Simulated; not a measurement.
Reaction (formal exchange of groups at the Si–B bond): `CB[SiH2]N` + `[AlH2][SiH2]S` → `N[SiH2][AlH][SiH2]S` + `BC`

Isolated molecules relaxed with PBE0-D4/def2-TZVP; ΔE leaves out vibrations. CCSD(T)/CBS is the MP2 limit (def2-TZVPP, def2-QZVPP) plus CCSD(T) − MP2 in def2-TZVPP, frozen cores. This one scheme is used for every species. Functionals use def2-TZVPP. B3LYP here is the variant with VWN-RPA as its local correlation; programs differ in this. One conformer a species, not always the lowest. Close contacts that the SMILES don't draw, and that count in the energies: S···Al 2.50 Å in `N[SiH2][AlH][SiH2]S`.

| level | ΔE (kcal/mol) |
| --- | --- |
| BHLYP-D4 | -8.2 |
| B3LYP | -7.3 |
| LC-ωPBE | -8.6 |
| HF/CBS(def2) | -1.8 |

Problem. What does CCSD(T)/CBS give? (Best estimate.)

Solution. The calculation gave: -9.4 kcal/mol. The listed levels differ from it by 1.2, 2.1, 0.8, 7.6 kcal/mol.

Largest T1 diagnostic among the species: 0.013.

The D4 term adds −1.8 kcal/mol with B3LYP and −1.0 kcal/mol with PBE0; it sums over pairs of atoms, weighted by their polarisabilities, and B3LYP, whose exchange is more repulsive, gets the larger term. From PBE to PBE0 (25 % exact exchange), in def2-TZVPP and without D4, ΔE moves by +0.9 kcal/mol. Leaving LDA and LC-ωPBE aside and taking each functional with its dispersion term where it has one, the values, not all of them listed here, spread over 5.5 kcal/mol, from PBE-D4 to B97M-V. LDA lies −2.4 kcal/mol from PBE without D4.

CCSD(T)/CBS has its own doubt, a few kJ/mol and more with outer-core shells, so smaller differences from it don't rank the levels.

Wall-clock times of runs on species here (7 to 13 atoms): PBE-D4/def2-TZVPP single point (4 runs), 1.4 to 3.6 s each; BHLYP-D4/def2-TZVPP single point (4 runs), 1.4 to 4.7 s each; MP2/def2-QZVPP single point (3 runs), 12 to 28 s each; PBE0-D4/def2-TZVP vibrational analysis (4 runs), 38 s to 3.9 min each. They ran on 2 to 4 threads of various AMD EPYC and Arm Neoverse processors (where recorded). Some hosts were shared, so the times are rough. The program was a development build.
